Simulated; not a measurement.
Reaction (formal exchange of groups at the Al–C bond): `[CH3][AlH][CH]=N` + `C#COC` → `C#CO[CH2][AlH][CH3]` + `C=N`

Calculated with an electronic-structure code (gas phase, PBE0-D4/def2-TZVP geometries, no zero-point term in ΔE). CCSD(T)/CBS is the MP2 limit (def2-TZVPP, def2-QZVPP) plus CCSD(T) − MP2 in def2-TZVPP, frozen cores. This one scheme is used for every species. DFT in def2-TZVPP. B3LYP here is the variant with VWN-RPA as its local correlation; programs differ in this. Each species was taken in one conformer, which may not be the lowest.

CCSD(T)/CBS gives -24.9 kJ/mol.

Problem. Another level gave -34.6 kJ/mol. Which?
A. B3LYP/def2-TZVPP
B. r2SCAN-D4/def2-TZVPP
C. ωB97M-V/def2-TZVPP
D. SCS-MP2/def2-TZVPP

Solution. B. r2SCAN-D4 -34.6, ωB97M-V -27.5, SCS-MP2/def2-TZVPP -21.1, B3LYP -10.1 kJ/mol.

Largest T1 diagnostic among the species: 0.013.

The D4 term adds −7.8 kJ/mol with B3LYP and −4.3 kJ/mol with PBE0; it sums over pairs of atoms, weighted by their polarisabilities, and B3LYP, whose exchange is more repulsive, gets the larger term. In def2-TZVPP, CCSD(T) changes the Hartree–Fock value by −26.1 kJ/mol (the triples alone add −5.7 kJ/mol) and MP2 changes it by −27.4 kJ/mol.

CCSD(T)/CBS has its own doubt, a few kJ/mol and more with outer-core shells, so smaller differences from it don't rank the levels.

Wall times of runs on species here (5 to 13 atoms): PBE0-D4/def2-TZVPP single point (4 runs), 0.8 to 4.7 s each; CCSD(T)/def2-TZVPP single point (4 runs), 2.5 s to 17 min each. They ran on 2 to 4 threads of Arm Neoverse V1 or Arm Neoverse V2 (where recorded). Some hosts were shared with other jobs. The program was a development build.
